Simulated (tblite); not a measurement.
Compound: C4H5BrF4Ge.
Atom-mapped SMILES: `[F:1][C:2]([F:3])=[C:4]([F:5])[GeH2:6][C@@H:7]([F:8])[CH2:9][Br:10]` (hydrogens: H11, H12 on Ge6; H13 on C7; H14, H15 on C9)

Computed with GFN2-xTB (tblite), gas phase: L-BFGS steps from a force-field or distance-geometry start until the largest atomic force falls under 0.01 eV/Å.

Step 11: E = -979.6132 eV
```
atom  x, y, z in Å  |  force x, y, z in eV/Å
F1     -2.8368   -1.6027    0.9227   -0.078  -0.008  -0.024
C2     -3.0135   -0.5389    0.1347   -0.037  -0.039  -0.001
F3     -4.2395   -0.5078   -0.3475    0.041   0.021  -0.004
C4     -2.0074    0.2988   -0.0449    0.154   0.038   0.015
F5     -2.1227    1.3822   -0.8240   -0.100  -0.013   0.038
Ge6    -0.2617    0.0043    0.7988    0.127  -0.028  -0.069
C7      1.1434   -0.0630   -0.6572   -0.156  -0.023   0.113
F8      0.7620    0.8327   -1.6328    0.057   0.000   0.070
C9      2.4890    0.2956   -0.0832    0.011   0.005  -0.072
Br10    3.9118    0.2439   -1.4279    0.038  -0.052  -0.001
H11     0.0331    1.1366    1.7508   -0.061  -0.046  -0.105
H12    -0.2633   -1.3088    1.5082   -0.060  -0.017   0.111
H13     1.1599   -1.0530   -1.1328    0.035   0.093  -0.031
H14     2.7572   -0.4198    0.6955    0.015   0.040  -0.022
H15     2.4841    1.3079    0.3177    0.015   0.030  -0.017
```

Step 12: E = -979.6170 eV
```
atom  x, y, z in Å  |  force x, y, z in eV/Å
F1     -2.8362   -1.6011    0.9225   -0.133  -0.050  -0.026
C2     -3.0173   -0.5386    0.1335   -0.003  -0.057   0.016
F3     -4.2425   -0.5059   -0.3521    0.086   0.011   0.029
C4     -2.0067    0.2947   -0.0420    0.067   0.054  -0.024
F5     -2.1245    1.3800   -0.8162   -0.077   0.045  -0.005
Ge6    -0.2643   -0.0010    0.7987    0.174  -0.027  -0.065
C7      1.1423   -0.0626   -0.6560   -0.061  -0.030   0.084
F8      0.7597    0.8379   -1.6270    0.043  -0.014   0.070
C9      2.4924    0.2961   -0.0872   -0.022   0.008  -0.022
Br10    3.9215    0.2400   -1.4275   -0.010  -0.050   0.006
H11     0.0290    1.1337    1.7426   -0.051  -0.007  -0.072
H12    -0.2700   -1.3066    1.5183   -0.050  -0.043   0.106
H13     1.1632   -1.0506   -1.1359    0.014   0.098  -0.036
H14     2.7621   -0.4174    0.6935    0.002   0.049  -0.031
H15     2.4870    1.3095    0.3127    0.022   0.011  -0.030
```

Step 13: E = -979.6204 eV
```
atom  x, y, z in Å  |  force x, y, z in eV/Å
F1     -2.8387   -1.6008    0.9218   -0.153  -0.083  -0.023
C2     -3.0200   -0.5387    0.1325    0.050  -0.050   0.027
F3     -4.2442   -0.5047   -0.3554    0.103   0.015   0.043
C4     -2.0054    0.2916   -0.0397   -0.017   0.039  -0.048
F5     -2.1272    1.3791   -0.8094   -0.052   0.078  -0.030
Ge6    -0.2637   -0.0064    0.7978    0.139  -0.040  -0.031
C7      1.1406   -0.0627   -0.6534    0.062  -0.019   0.020
F8      0.7582    0.8422   -1.6203    0.013  -0.007   0.060
C9      2.4950    0.2966   -0.0912   -0.035   0.012   0.029
Br10    3.9303    0.2356   -1.4269   -0.054  -0.048   0.008
H11     0.0245    1.1312    1.7340   -0.032   0.032  -0.039
H12    -0.2771   -1.3052    1.5294   -0.037  -0.045   0.087
H13     1.1664   -1.0468   -1.1396   -0.006   0.071  -0.039
H14     2.7667   -0.4142    0.6911   -0.006   0.045  -0.024
H15     2.4903    1.3111    0.3074    0.023   0.000  -0.040
```

**Question.** Estimate the geometry and energy of step 14. (The exact step hangs on the optimiser's Hessian estimate; all steps are aligned on step 13, rigid shifts and turns removed.)

**Answer.** E = -979.6237 eV, largest force 0.174 eV/Å
```
atom  x, y, z in Å  |  force x, y, z in eV/Å
F1     -2.8442   -1.6024    0.9208   -0.141  -0.100  -0.020
C2     -3.0212   -0.5396    0.1320    0.095  -0.027   0.028
F3     -4.2443   -0.5032   -0.3578    0.090   0.025   0.042
C4     -2.0043    0.2894   -0.0383   -0.060   0.008  -0.049
F5     -2.1309    1.3799   -0.8036   -0.029   0.076  -0.035
Ge6    -0.2605   -0.0125    0.7961    0.046  -0.050   0.020
C7      1.1401   -0.0631   -0.6505    0.158  -0.002  -0.049
F8      0.7569    0.8462   -1.6126   -0.018   0.014   0.040
C9      2.4970    0.2974   -0.0947   -0.019   0.015   0.061
Br10    3.9375    0.2305   -1.4262   -0.085  -0.045   0.002
H11     0.0195    1.1296    1.7250   -0.011   0.063  -0.010
H12    -0.2846   -1.3047    1.5418   -0.022  -0.029   0.056
H13     1.1694   -1.0419   -1.1441   -0.016   0.021  -0.047
H14     2.7710   -0.4104    0.6886   -0.008   0.028   0.004
H15     2.4939    1.3128    0.3015    0.019   0.003  -0.042
```

The energy changes by -0.0033 eV. The first-order estimate −F·Δx gives -0.0045 eV and the mean of the old and new forces, exact on a quadratic surface, -0.0033 eV. The step makes an angle of 63° with the force vector and moves no atom by more than 0.014 Å.

The cost below is that of the whole relaxation. On one thread, Arm Neoverse V1 (aarch64) (shared host), this took 1.1 s.
